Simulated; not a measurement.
A nudged elastic band was laid between two geometries of CH$_{9}$AlN$_{2}$O (14 atoms, charge 0, multiplicity 1).

These are results of an electronic-structure code, RKS PBE-D4/6-31G*, not measurements.

| Quantity | Value |
| --- | --- |
| movable images | 7 |
| climbing image | yes |
| spring | 5.0 eV/Å² |
| optimiser | quadratic models (default) |
| start path | through a guess of the saddle point |
| force threshold | 0.03 eV/Å |
| iteration limit | 60 |
| end points | relaxed |

Initial state:

```xyz
14
Properties=species:S:1:pos:R:3
Al -0.276 -1.079 -0.221
H 0.558 -2.372 -0.723
N -1.584 -0.182 -1.140
N -0.373 -0.943 1.600
H 2.028 -0.163 -0.263
O 1.215 0.231 -0.647
C 1.011 1.550 -0.058
H -1.581 -0.186 -2.162
H -2.553 -0.291 -0.833
H -1.076 -0.368 2.068
H -0.198 -1.769 2.174
H 1.839 2.214 -0.356
H 0.057 1.896 -0.477
H 0.932 1.462 1.038
```

Final state:

```xyz
14
Properties=species:S:1:pos:R:3
Al -0.878 -0.195 0.001
H 2.336 -1.538 -1.307
N -2.147 -0.688 -1.151
N -0.917 -0.659 1.728
H 1.813 -1.003 -1.218
O 0.387 0.812 -0.612
C 1.352 1.531 0.130
H -2.196 -0.343 -2.108
H -2.807 -1.450 -1.010
H -1.699 -1.124 2.186
H -0.135 -0.562 2.374
H 2.353 1.068 0.017
H 1.416 2.571 -0.247
H 1.123 1.581 1.216
```

Problem. What changes between the two ends?

Solution. Bonds broken: Al1–H2, H5–O6. Bonds formed: H2–H5. CH9AlN2O becomes CH7AlN2O + H2.

Problem. What energy profile does the band end with?

Solution. The forces met the threshold. The highest image is number 3 of 0 to 8, 0.58 eV above the first end and 0.91 eV above the last; the last end lies 0.33 eV below the first. A vibrational analysis at the climbing image gives one clearly imaginary mode, 1041i cm⁻¹: a first-order saddle point. Another band between the same ends, with other settings, climbed to 0.34 eV only, so this may not be the lowest route. The orbitals stay closed-shell, which can raise the energy where a bond breaks towards radicals; this wasn't checked here.

```csv
image,path coordinate (Å),energy (eV),Al1–H2 (Å),H5–O6 (Å),H2–H5 (Å)
0,0.00,0.00,1.62,0.98,2.69
1,1.73,0.08,1.63,0.98,2.35
2,3.47,0.09,1.63,0.98,2.46
3,5.20,0.58,1.81,1.24,1.08
4,6.12,-0.17,2.47,2.07,0.76
5,7.04,-0.30,3.15,2.41,0.75
6,7.97,-0.32,3.59,2.48,0.75
7,8.89,-0.32,3.68,2.44,0.75
8,9.81,-0.33,3.72,2.39,0.75
```

Problem. What is the geometry of the highest image?

Solution. 
```xyz
14
Properties=species:S:1:pos:R:3
Al -0.499 -0.613 -0.224
H 0.967 -1.373 -0.973
N -1.864 -1.068 -1.291
N -0.734 -0.580 1.559
H 1.154 -0.306 -0.998
O 0.672 0.803 -0.729
C 1.421 1.537 0.251
H -1.751 -1.388 -2.251
H -2.828 -0.786 -1.123
H -1.282 -1.298 2.032
H -0.103 -0.138 2.225
H 2.128 2.211 -0.260
H 0.727 2.139 0.861
H 1.992 0.862 0.920
```

The band took 26 iterations and about 15 core-minutes.

Time of the run: 7.6 min on 2 threads of Arm Neoverse V1, on a shared host, peak memory 0.15 GiB.
